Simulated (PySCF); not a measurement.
Isomers of C6H13NSi.

All values: PBE0/pcSseg-1 (PySCF) at GFN2-xTB geometries, gas phase, one conformer each.

Task: Rank by the lowest Hirshfeld charge on any atom, highest value first.
A. `[CH2:1]1[CH2:2][SiH2:3][N:4]([CH:5]2[CH2:6][CH2:7]2)[CH2:8]1` with Si3–N4–C5–C6 -6°, C8–C1–C2–Si3 35°, C1–C2–Si3–N4 -16°, C2–Si3–N4–C5 -168°, N4–C5–C6–C7 111°
B. `[CH2:1]=[C:2]([SiH3:3])/[CH:4]=[N:5]\[CH2:6][CH2:7][CH3:8]` with C1–C2–C4–N5 65°, C4–N5–C6–C7 128°, N5–C6–C7–C8 -68°
C. `[CH2:1]=[C:2]([CH3:3])[C@H:4]1[CH2:5][NH:6][SiH2:7][CH2:8]1` with C1–C2–C4–C5 -32°, C2–C4–C5–N6 85°, C4–C5–N6–Si7 25°, C5–N6–Si7–C8 -5°, N6–Si7–C8–C4 -16°
D. `[CH2:1]=[C:2]1[CH2:3][CH2:4][C@H:5]([SiH2:6][NH2:7])[CH2:8]1` with C4–C5–Si6–N7 -168°, C5–Si6–N7–H -42° and 179°, C1–C2–C3–C4 -171°, C2–C3–C4–C5 -31°, C3–C4–C5–Si6 164°, C4–C5–C8–C2 -34°

Result: B (-0.140 e), A (-0.171 e), C (-0.242 e), D (-0.318 e).

Task: Rank by the highest Hirshfeld charge on any atom, lowest value first.
A. `[CH2:1]=[CH:2]/[C:3]([CH3:4])=[N:5]/[C@H:6]([CH3:7])[SiH3:8]` with C1–C2–C3–C4 -2°, C3–N5–C6–C7 -150°
B. `[CH3:1][C:2]#[C:3][CH2:4][Si@@H:5]([CH3:6])[NH:7][CH3:8]` with C3–C4–Si5–C6 62°, C4–Si5–N7–C8 60°
C. `[CH3:1]/[CH:2]=[CH:3]\[C@H:4]1[CH2:5][CH2:6][SiH2:7][NH:8]1` with C2–C3–C4–C5 126°, C3–C4–C5–C6 79°, C4–C5–C6–Si7 33°, C5–C6–Si7–N8 -13°, C6–Si7–N8–C4 -11°
D. `[CH2:1]=[CH:2][N:3]([CH3:4])[SiH2:5][CH:6]1[CH2:7][CH2:8]1` with C1–C2–N3–C4 -2°, C2–N3–Si5–C6 -86°, N3–Si5–C6–C7 35°

Result: A (+0.310 e), C (+0.364 e), D (+0.380 e), B (+0.401 e).

Task: Rank by LUMO energy, lowest first.
A. `[CH2:1]=[CH:2][CH2:3][N:4]1[CH2:5][CH2:6][CH2:7][SiH2:8]1` with C1–C2–C3–N4 128°, C2–C3–N4–C5 -72°, C3–N4–C5–C6 162°, N4–C5–C6–C7 37°, C5–C6–C7–Si8 -37°, C6–C7–Si8–N4 23°
B. `[CH2:1]=[C:2]([CH3:3])[C@H:4]1[CH2:5][NH:6][SiH2:7][CH2:8]1` with C1–C2–C4–C5 -32°, C2–C4–C5–N6 85°, C4–C5–N6–Si7 25°, C5–N6–Si7–C8 -5°, N6–Si7–C8–C4 -16°
C. `[CH2:1]=[CH:2][Si@@H:3]1[CH2:4][C@H:5]1[N:6]([CH3:7])[CH3:8]` with C1–C2–Si3–C4 22°, C4–C5–N6–C7 -78°
D. `[CH3:1][C:2]#[C:3][CH2:4][Si@@H:5]([CH3:6])[NH:7][CH3:8]` with C3–C4–Si5–C6 62°, C4–Si5–N7–C8 60°
E. `[CH2:1]=[CH:2]/[C:3]([CH3:4])=[N:5]/[C@H:6]([CH3:7])[SiH3:8]` with C1–C2–C3–C4 -2°, C3–N5–C6–C7 -150°
F. `[CH2:1]1[CH2:2][SiH2:3][N:4]([CH:5]2[CH2:6][CH2:7]2)[CH2:8]1` with Si3–N4–C5–C6 -6°, C8–C1–C2–Si3 35°, C1–C2–Si3–N4 -16°, C2–Si3–N4–C5 -168°, N4–C5–C6–C7 111°

Result: E (-1.02 eV), C (-0.74 eV), A (0.32 eV), B (0.58 eV), F (0.95 eV), D (1.24 eV).

All values together:

```tsv
SMILES	μ (D)	HOMO (eV)	LUMO (eV)	lowest IAO charge (e)	highest IAO charge (e)	lowest Hirshfeld charge (e)	highest Hirshfeld charge (e)
C=C(C)[C@H]1C[Si@H](N)C1	1.73	-6.70	0.56	-0.826 (N)	+1.012 (Si)	-0.317 (N)	+0.396 (Si)
C=C(C)[C@H]1CN[SiH2]C1	0.99	-6.38	0.58	-0.691 (N)	+0.882 (Si)	-0.242 (N)	+0.366 (Si)
C/C=C/[C@H]1CC[SiH2]N1	0.99	-6.46	0.54	-0.684 (N)	+0.872 (Si)	-0.247 (N)	+0.363 (Si)
C/C=C\[C@H]1CC[SiH2]N1	0.97	-6.44	0.56	-0.683 (N)	+0.872 (Si)	-0.247 (N)	+0.364 (Si)
C=C[Si@@H]1C[C@H]1N(C)C	0.82	-5.94	-0.74	-0.530 (C)	+0.770 (Si)	-0.174 (C)	+0.318 (Si)
C=CN(C)[SiH2]C1CC1	1.30	-5.92	0.85	-0.444 (N/C)	+0.895 (Si)	-0.164 (C)	+0.380 (Si)
C=C/C(C)=N/[C@H](C)[SiH3]	1.58	-6.92	-1.02	-0.462 (C)	+0.601 (Si)	-0.136 (N)	+0.310 (Si)
C=CCN1CCC[SiH2]1	0.57	-6.17	0.32	-0.545 (C)	+0.874 (Si)	-0.173 (N)	+0.363 (Si)
C1C[SiH2]N(C2CC2)C1	0.73	-5.97	0.95	-0.543 (C)	+0.858 (Si)	-0.171 (N)	+0.360 (Si)
C=C1CC[C@H]([SiH2]N)C1	1.30	-6.88	0.36	-0.844 (N)	+0.895 (Si)	-0.318 (N)	+0.363 (Si)
CC#CC[Si@@H](C)NC	0.99	-6.51	1.24	-0.728 (C)	+1.059 (Si)	-0.248 (N)	+0.401 (Si)
C=C([SiH3])/C=N\CCC	1.76	-6.93	-0.89	-0.418 (C)	+0.605 (Si)	-0.140 (N)	+0.316 (Si)
```

Conformers: `[CH2:1]=[C:2]([CH3:3])[C@H:4]1[CH2:5][Si@H:6]([NH2:7])[CH2:8]1` with C1–C2–C4–C5 -58°, C5–Si6–N7–H -47° and 94°; `[CH2:1]=[C:2]([CH3:3])[C@H:4]1[CH2:5][NH:6][SiH2:7][CH2:8]1` with C1–C2–C4–C5 -32°, C2–C4–C5–N6 85°, C4–C5–N6–Si7 25°, C5–N6–Si7–C8 -5°, N6–Si7–C8–C4 -16°; `[CH3:1]/[CH:2]=[CH:3]/[C@H:4]1[CH2:5][CH2:6][SiH2:7][NH:8]1` with C2–C3–C4–C5 122°, C3–C4–C5–C6 80°, C4–C5–C6–Si7 33°, C5–C6–Si7–N8 -13°, C6–Si7–N8–C4 -11°; `[CH3:1]/[CH:2]=[CH:3]\[C@H:4]1[CH2:5][CH2:6][SiH2:7][NH:8]1` with C2–C3–C4–C5 126°, C3–C4–C5–C6 79°, C4–C5–C6–Si7 33°, C5–C6–Si7–N8 -13°, C6–Si7–N8–C4 -11°; `[CH2:1]=[CH:2][Si@@H:3]1[CH2:4][C@H:5]1[N:6]([CH3:7])[CH3:8]` with C1–C2–Si3–C4 22°, C4–C5–N6–C7 -78°; `[CH2:1]=[CH:2][N:3]([CH3:4])[SiH2:5][CH:6]1[CH2:7][CH2:8]1` with C1–C2–N3–C4 -2°, C2–N3–Si5–C6 -86°, N3–Si5–C6–C7 35°; `[CH2:1]=[CH:2]/[C:3]([CH3:4])=[N:5]/[C@H:6]([CH3:7])[SiH3:8]` with C1–C2–C3–C4 -2°, C3–N5–C6–C7 -150°; `[CH2:1]=[CH:2][CH2:3][N:4]1[CH2:5][CH2:6][CH2:7][SiH2:8]1` with C1–C2–C3–N4 128°, C2–C3–N4–C5 -72°, C3–N4–C5–C6 162°, N4–C5–C6–C7 37°, C5–C6–C7–Si8 -37°, C6–C7–Si8–N4 23°; `[CH2:1]1[CH2:2][SiH2:3][N:4]([CH:5]2[CH2:6][CH2:7]2)[CH2:8]1` with Si3–N4–C5–C6 -6°, C8–C1–C2–Si3 35°, C1–C2–Si3–N4 -16°, C2–Si3–N4–C5 -168°, N4–C5–C6–C7 111°; `[CH2:1]=[C:2]1[CH2:3][CH2:4][C@H:5]([SiH2:6][NH2:7])[CH2:8]1` with C4–C5–Si6–N7 -168°, C5–Si6–N7–H -42° and 179°, C1–C2–C3–C4 -171°, C2–C3–C4–C5 -31°, C3–C4–C5–Si6 164°, C4–C5–C8–C2 -34°; `[CH3:1][C:2]#[C:3][CH2:4][Si@@H:5]([CH3:6])[NH:7][CH3:8]` with C3–C4–Si5–C6 62°, C4–Si5–N7–C8 60°; `[CH2:1]=[C:2]([SiH3:3])/[CH:4]=[N:5]\[CH2:6][CH2:7][CH3:8]` with C1–C2–C4–N5 65°, C4–N5–C6–C7 128°, N5–C6–C7–C8 -68°.

Time and hardware: 12 timed runs behind this (PBE0/pcSseg-1 NMR shielding; inputs of 21 atoms) took 19 to 93 s of wall time each (median 61 s), on one thread of various AMD EPYC, Arm Neoverse and Intel Xeon processors (where recorded). Some hosts were shared with other jobs.
